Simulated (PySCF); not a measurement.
## Two-component Hartree-Fock for Mt¹⁰⁰⁺ (meitnerium, charge +100)

Start: [He] 2s2 2p5; 2p1/2 filled at m_j = -1/2, +1/2; 2p3/2 filled at m_j = -1/2, +1/2, +3/2. Calculated with PySCF 2.14 in an uncontracted even-tempered set (15 s from 120 bohr⁻², ratio 2.4; 14 p from 150 bohr⁻², ratio 2.4; 5 d from 500 bohr⁻², ratio 2.6; 4 f from 750 bohr⁻², ratio 2.6): generalised Hartree-Fock with the X2C-1e Hamiltonian and a Gaussian nucleus; one run each with spin-orbit coupling (SO) switched off, then screened by Boettger's factors.

| spinor shell | electrons | ε, spin-free (eV) | ε, screened SO (eV) | weight of nominal j (screened SO) | rms radius, screened SO (bohr) |
| --- | --- | --- | --- | --- | --- |
| 1s1/2 | 2 | -191326.0 | -191079.6 | 1.000 | 0.0114 |
| 2s1/2 | 2 | -47714.9 | -47645.2 | 1.000 | 0.0460 |
| 2p1/2 | 2 | -39466.8 | -46847.1 | 1.000 | 0.0376 |
| 2p3/2 | 3 | -39466.8 | -37260.0 | 1.000 | 0.0490 |

```json
{"quantity": "E (hartree)", "spin-free": "-25790.30161", "screened SO": "-26097.74815"}
{"quantity": "M_J", "spin-free": "3/2", "screened SO": "3/2"}
{"quantity": "⟨J²⟩", "spin-free": "3.750", "screened SO": "3.750"}
{"quantity": "⟨L²⟩", "spin-free": "2.000", "screened SO": "2.175"}
{"quantity": "⟨S²⟩", "spin-free": "0.750", "screened SO": "0.926"}
```

Each row is a mean over spinors that exchange with the open shell spreads, by up to 110.67 eV (2s1/2).

Breit and QED terms are absent; they matter most for the inner s and p1/2 levels.

Densities and radii are taken from the X2C orbitals without a picture-change correction, which distorts them close to the nucleus.

Without spin-orbit coupling the j labels of p, d and f shells carry no meaning; the spin-free column gives the mean over the occupied spinors of each nl shell.
